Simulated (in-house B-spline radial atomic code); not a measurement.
# OLYP excitations of the francium ion Fr⁺

Method: OLYP. Computed with an all-electron radial atomic-structure program (B-spline basis): linear response of the closed shell [Xe] 4f14 5d10 6s2 6p6 with the functional's adiabatic kernel; scalar-relativistic (spin-free one-electron X2C), finite nucleus, no spin-orbit coupling, no double excitations, S, P, D and F terms only; shells from n = 4 respond. Only terms of natural parity with L up to 3 were computed.

Spin-orbit coupling is strong here, so these LS terms don't match observed levels.

Command:
```bash
python run_td.py task.json out
```
Settings (radii: box in bohr, nucleus in fm):
```
Z                        87
electrons                86
configuration            [Xe] 4f14 5d10 6s2 6p6
hamiltonian              x2c
method                   optx,lyp
box_radius               41.61
rms_radius               5.6951
intervals                73
```

Time taken, with all properties: 8 s on 1 thread of Arm Neoverse N1 (shared host).

The lowest states, in the order of their Tamm-Dancoff energies; the method's threshold (minus the highest occupied level) is 17.388 eV. Labels give the largest channel, * marks a mixed state, and oscillator strengths are full-response dipole values. Semilocal kernels can invert the small singlet-triplet splittings of Rydberg terms. Energies in eV:

| state | full response | Tamm-Dancoff | oscillator strength |
| --- | --- | --- | --- |
| 6p → 7s 3P | 11.102 | 11.126 | - |
| 6p → 7s 1P | 11.374 | 11.388 | 0.394 |
| 6p → 6d 3P | 12.639 | 12.698 | - |
| 6p → 6d 3F | 12.707 | 12.765 | - |
| 6p → 6d 1F | 13.262 | 13.274 | - |
| 6p → 7p 3D | 13.592 | 13.601 | - |
| 6p → 7p 3S | 13.605 | 13.621 | - |
| 6p → 7p 1D | 13.659 | 13.666 | - |
| 6p → 7p 1S | 14.254 | 14.322 | - |
| 6p → 6d 1P | ? | ? | ? |
| 6p → 8s 3P | ? | ? | - |
| 6p → 8s 1P | 15.511 | 15.517 | 0.169 |

**Question.** Where does 6p → 6d 1P lie?

**Answer.** At 14.465 eV in full response, 14.598 eV in Tamm-Dancoff, oscillator strength 1.98.

**Question.** Where does 6p → 8s 3P lie?

**Answer.** At 15.433 eV in full response, 15.437 eV in Tamm-Dancoff.

**Question.** How large is the singlet-triplet splitting of 6p → 7s (P terms) in Tamm-Dancoff?

**Answer.** 0.261 eV, from the unrounded values.

**Question.** What polarisabilities and dispersion coefficient does the method give?

**Answer.** Dipole 20.27 bohr³, quadrupole 125.7 bohr⁵, C6 208.4 hartree·bohr⁶ for two such species.
